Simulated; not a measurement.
The nuclear charge of neutral uranium is varied continuously with 92 electrons held in [Rn] 5f3 6d1 7s2. Method: scalar-relativistic Kohn-Sham, PBE, spin-polarised, spherical densities, point nucleus; open shells are filled with parallel spins first (spin-orbit coupling, left out, can overturn this in heavy ions); computed with a radial shooting solver on a logarithmic mesh with Libxc functionals. By the Hellmann-Feynman theorem dE/dZ = E(electron-nucleus)/Z, the electronic potential at the nucleus. The scalar-relativistic energy here is not variational (the density holds large components alone), so the two differ by a part that grows with Z.

Z      E (hartree)  E(electron-nucleus)/Z (hartree)  HOMO  e(HOMO) (eV)  <r> HOMO (bohr)
91.75  -27784.4417                         -766.786    6d        -1.159            3.443
92     -27979.1190                         -770.338    6d        -2.681            3.194
92.25  -28174.7150                         -773.895    6d        -4.381            3.011
92.5   -28371.2318                         -777.461    6d        -6.233            2.866
92.75  -28568.6717                         -781.034    6d        -8.220            2.746
93     -28767.0373                         -784.618    7s       -10.267            3.571

The central difference of E at Z = 92 is -780.547 hartree, to compare with the third column; the second derivative is -14.7 hartree.

Run times: 6 timed runs behind this took 0.37 to 0.38 s of wall time each (median 0.37 s), on one thread (processor not recorded).
